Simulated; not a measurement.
Reactions of `FCC(F)C(F)F`.

Program: an electronic-structure code. Geometries: PBE0-D4/def2-TZVP. ΔE: electronic, gas phase. CCSD(T)/CBS is the MP2 limit (def2-TZVPP, def2-QZVPP) plus CCSD(T) − MP2 in def2-TZVPP, frozen cores. This one scheme is used for every species, atoms too. For atomizations the MP2-based limit and the directly extrapolated one differ by several kJ/mol either way, and by 10 to 25 for some Ge, Se and Sn compounds, so smaller differences from it don't rank the levels. DFT in def2-TZVPP. B3LYP here is the variant with VWN-RPA as its local correlation; programs differ in this. No spin–orbit coupling; open shells (•) take unrestricted orbitals. Spin–orbit coupling would lower the free atoms: a little for C, F. def2 core potentials past Kr. For I outer-core shells are correlated without core-valence functions, so the limit isn't a true one: a few kJ/mol of doubt a bond, and 10 to 20 or more in all where bonds break to atoms. Each species was taken in one conformer, which may not be the lowest. Close contacts that the SMILES don't draw, and that count in the energies: O···B 1.68 Å in `BCO`.

```json
{"reaction": "`FCC(F)C(F)F` + H₂ → `CC(F)C(F)F` + H–F", "B3LYP-D4 (eV)": "-1.12", "CCSD(T)/CBS(def2) (eV)": "-1.25"}
{"reaction": "`FCC(F)C(F)F` + CH₃OH → `COC(F)CF` + `FCF`", "B3LYP-D4 (eV)": "0.00", "CCSD(T)/CBS(def2) (eV)": "0.06"}
{"reaction": "`FCC(F)C(F)F` + CH₃OH → `COC(F)F` + `FCCF`", "B3LYP-D4 (eV)": "-0.17", "CCSD(T)/CBS(def2) (eV)": "-0.10"}
{"reaction": "`FCC(F)C(F)F` → `FC(F)C(F)F` + `[CH2]` (triplet)", "B3LYP-D4 (eV)": "4.22", "CCSD(T)/CBS(def2) (eV)": "4.30"}
{"reaction": "`FCC(F)C(F)F` → `FCC(F)F` + `[CH]F`", "B3LYP-D4 (eV)": "3.87", "CCSD(T)/CBS(def2) (eV)": "3.90"}
{"reaction": "`FCC(F)C(F)F` + `BCO` → `BCOC(F)F` + `FCCF`", "B3LYP-D4 (eV)": "-0.18", "CCSD(T)/CBS(def2) (eV)": "-0.05"}
{"reaction": "`FCC(F)C(F)F` + `CC(O)(F)F` → `CC(F)(F)OCF` + `FCC(F)F`", "B3LYP-D4 (eV)": "0.27", "CCSD(T)/CBS(def2) (eV)": "0.32"}
{"reaction": "`FCC(F)C(F)F` + HI → `FC(F)C(F)I` + `CF`", "B3LYP-D4 (eV)": "0.30", "CCSD(T)/CBS(def2) (eV)": "0.31"}
{"reaction": "`FCC(F)C(F)F` + H₂ → `FCC(F)CF` + H–F", "B3LYP-D4 (eV)": "-0.65", "CCSD(T)/CBS(def2) (eV)": "-0.76"}
{"reaction": "`FCC(F)C(F)F` → 3 C• + 4 F• + 4 H•", "B3LYP-D4 (eV)": "45.10", "CCSD(T)/CBS(def2) (eV)": "45.28"}
```

Largest T1 diagnostic: 0.018, for `[CH]F`.

Wall-clock times of runs on species here (2 to 12 atoms): PBE0-D4/def2-TZVPP single point (21 runs), 0.05 to 5.5 s each on 2 to 4 threads; B3LYP-D4/def2-TZVPP single point (21 runs), 0.1 to 8 s each on 2 to 4 threads; CCSD(T)/def2-QZVPP single point (8 runs), 0.15 to 87 s each on 2 threads; CCSD(T)/def2-TZVPP single point (21 runs), 0.1 s to 13 min each on 2 to 4 threads, plus one NVIDIA H100 GPU for one of the runs; MP2/def2-QZVPP single point (13 runs), 6 to 58 s each on 2 to 4 threads; PBE0-D4/def2-TZVP vibrational analysis (19 runs), 0.15 s to 4.7 min each on 2 to 4 threads, plus one NVIDIA H100 GPU for one of the runs. They ran on various AMD EPYC and Arm Neoverse processors (where recorded). Some hosts and some GPUs were shared, and the program was a development build.
